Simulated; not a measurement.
A set of 12 reactions (redistribution), with CCSD(T)/CBS values in kJ/mol:

| reaction | ΔE |
| --- | --- |
| `C=[CH][AlH][F]` + `N[B]([SiH3])[GeH3]` → `[F][AlH][GeH3]` + `C=CB(N)[SiH3]` | -23.9 |
| `[CH3][AlH][SiH2]S` + `CO[SiH](Cl)[GeH3]` → `C[O][AlH][SiH2]S` + `C[SiH](Cl)[GeH3]` | -54.7 |
| `ClB1CC1Cl` + `O[SiH2][SiH2]F` → `FB1CC1Cl` + `O[SiH2][SiH2]Cl` | -7.7 |
| `O[SiH](S)Cl` + `C[C](=O)[InH2]` → `C[Si](O)(S)Cl` + `O=[CH][InH2]` | -17.6 |
| `[NH2][AlH][OH]` + `B[N](C)[GeH3]` → `[CH3][Al]([NH2])[OH]` + `B[NH][GeH3]` | -74.5 |
| `CC(C)[O][Sn][OH]` + `[F][Cd][Cl]` → `CC(C)[O][Sn][F]` + `[OH][Cd][Cl]` | -24.2 |
| `C=C[SiH2]O[SiH2]F` + `C[S][AlH2]` → `C=C[SiH2][S][AlH2]` + `CO[SiH2]F` | 78.6 |
| `C[O][AlH][SH]` + `[Cl][SbH2]` → `C[O][AlH][Cl]` + `[SH][SbH2]` | -39.1 |
| `FB([SiH3])[SeH]` + `[SiH3]CC1C[SiH2]1` → `FB([SiH3])C[SiH3]` + `[SeH]C1C[SiH2]1` | 47.7 |
| `C=C(F)[SiH](O)F` + `O[SiH](O)S[SiH](O)O` → `O[SiH](O)S[SiH](O)F` + `C=C(F)[SiH](O)O` | 0.1 |
| `C[CH2][SbH][SiH3]` + `[NH2][SbH][OH]` → `[NH2][SbH][SiH3]` + `C[CH2][SbH][OH]` | 22.5 |
| `C[Si](N)(O)O[SiH3]` + `[SiH3][O][InH2]` → `C[SiH](N)O` + `[SiH3][O][InH][O][SiH3]` | 84.2 |

Program: an electronic-structure code. Geometries: PBE0-D4/def2-TZVP. ΔE: electronic, gas phase. CBS: MP2 limit from def2 TZ/QZ plus the TZ coupled-cluster correction, frozen cores. This one scheme is used for every species. Functionals use def2-TZVPP. B3LYP here is the variant with VWN-RPA as its local correlation; programs differ in this. def2 core potentials past Kr. For Cd, Ge, In, Sb, Se, Sn outer-core shells are correlated without core-valence functions, which leaves a few kJ/mol of doubt a bond. Scalar relativity is left out up to krypton. Each species was taken in one conformer, which may not be the lowest.

(1) Give the mean, mean absolute and largest difference (level minus CCSD(T)/CBS, kJ/mol) for: B3LYP-D4, ωB97M-V, PBE, r2SCAN, PBE0, B3LYP, HF/def2-TZVPP, MP2/def2-TZVPP, CCSD(T)/def2-TZVPP, HF/def2-QZVPP, MP2/def2-QZVPP, SCS-MP2/def2-QZVPP, MP2/CBS(def2), CCSD/CBS(def2). (Estimate.)

The largest T1 diagnostic in the set is 0.018, for `C[C](=O)[InH2]` (customary mark 0.02).

CCSD(T)/CBS is a level of theory with its own doubt, and the functionals carry their triple-zeta basis error, so these figures describe this set and don't rank the functionals.

Results:

(1) Computed: 
```json
{"level": "B3LYP-D4", "mean": "0.0", "mean absolute": "2.3", "largest": "9.5"}
{"level": "ωB97M-V", "mean": "-0.6", "mean absolute": "2.8", "largest": "11.3"}
{"level": "PBE", "mean": "-1.6", "mean absolute": "3.9", "largest": "-10.9"}
{"level": "r2SCAN", "mean": "-0.5", "mean absolute": "2.9", "largest": "9.7"}
{"level": "PBE0", "mean": "-1.0", "mean absolute": "3.3", "largest": "8.2"}
{"level": "B3LYP", "mean": "0.3", "mean absolute": "2.8", "largest": "7.9"}
{"level": "HF/def2-TZVPP", "mean": "2.8", "mean absolute": "5.2", "largest": "16.2"}
{"level": "MP2/def2-TZVPP", "mean": "-0.2", "mean absolute": "2.3", "largest": "-4.7"}
{"level": "CCSD(T)/def2-TZVPP", "mean": "0.3", "mean absolute": "1.4", "largest": "5.4"}
{"level": "HF/def2-QZVPP", "mean": "3.0", "mean absolute": "5.5", "largest": "15.9"}
{"level": "MP2/def2-QZVPP", "mean": "-0.3", "mean absolute": "1.8", "largest": "-3.9"}
{"level": "SCS-MP2/def2-QZVPP", "mean": "0.4", "mean absolute": "1.7", "largest": "3.9"}
{"level": "MP2/CBS(def2)", "mean": "-0.5", "mean absolute": "1.9", "largest": "3.5"}
{"level": "CCSD/CBS(def2)", "mean": "0.3", "mean absolute": "1.1", "largest": "3.2"}
```

Wall times of runs on species here (3 to 15 atoms): PBE0-D4/def2-TZVPP single point (48 runs), 1.1 to 13 s each on 2 to 4 threads, plus one NVIDIA H100 GPU for 6 of the runs; B97M-V/def2-TZVPP single point (34 runs), 2.8 to 25 s each on 2 to 4 threads, plus one NVIDIA H100 GPU for one of the runs; wB97M-V/def2-TZVPP single point (48 runs), 3.8 to 45 s each on 2 to 4 threads, plus one NVIDIA H100 GPU for 6 of the runs; CCSD(T)/def2-QZVPP single point (4 runs), 4.5 s to 3.9 min each on 2 to 3 threads, plus one NVIDIA H100 GPU for 3 of the runs; PBE0-D4/def2-TZVP relaxation (48 runs), 7 s to 4.1 min each on 2 to 4 threads, plus one NVIDIA H100 GPU for 9 of the runs; PBE0-D4/def2-TZVP vibrational analysis (33 runs), 16 s to 8 min each on 2 to 4 threads, plus one NVIDIA H100 GPU for 3 of the runs. They ran on various AMD EPYC, Arm Neoverse and Intel Xeon processors (where recorded). Some hosts and some GPUs were shared with other jobs. The program was a development build.
